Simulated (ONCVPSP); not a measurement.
## How hard is this osmium ONCV potential?

osmium (Os), optimised norm-conserving Vanderbilt (ONCV), made with ONCVPSP 4.0.1 (LDA (Perdew-Wang 92), scalar-relativistic). Core [Kr] 4d10 4f14, reference 5s2 5p6 5d6 6s1.5 6p0.5. Waves: 5s+6s: rc 1.80 bohr, ncon 3, nbas 7, qcut 8.6 1/bohr, 2 projectors; 5p+6p: rc 1.70 bohr, ncon 3, nbas 7, qcut 10.1 1/bohr, 2 projectors; 5d: rc 1.70 bohr, ncon 4, nbas 9, qcut 10.1 1/bohr, local. Local part: the d channel. Core correction: none.

**Question.** For each optimised wave give the share of its norm inside rc, the residual kinetic energy above qcut (Ha) and the cutoffs (Ha) for errors of 10, 1, 0.1 and 0.01 mHa per electron.

**Answer.**

```json
{"wave": "5s", "norm inside rc": "0.979", "residual KE": "3.5e-08", "10 mHa": "17.4", "1 mHa": "22.7", "0.1 mHa": "27.1", "0.01 mHa": "30.4"}
{"wave": "6s", "norm inside rc": "0.107", "residual KE": "2.1e-08", "10 mHa": "13.8", "1 mHa": "20.6", "0.1 mHa": "25.6", "0.01 mHa": "29.4"}
{"wave": "5p", "norm inside rc": "0.901", "residual KE": "1.2e-08", "10 mHa": "21.5", "1 mHa": "29.8", "0.1 mHa": "36.3", "0.01 mHa": "40.9"}
{"wave": "6p", "norm inside rc": "0.025", "residual KE": "1.4e-09", "10 mHa": "6.9", "1 mHa": "21.0", "0.1 mHa": "29.8", "0.01 mHa": "36.4"}
{"wave": "5d", "norm inside rc": "0.535", "residual KE": "2.4e-09", "10 mHa": "12.8", "1 mHa": "16.7", "0.1 mHa": "20.2", "0.01 mHa": "32.6"}
```

The occupied waves need 30 Ha and 36 Ha for 1 and 0.1 mHa.

The ONCVPSP run behind this took 4.2 s of wall time on one thread (processor not recorded).
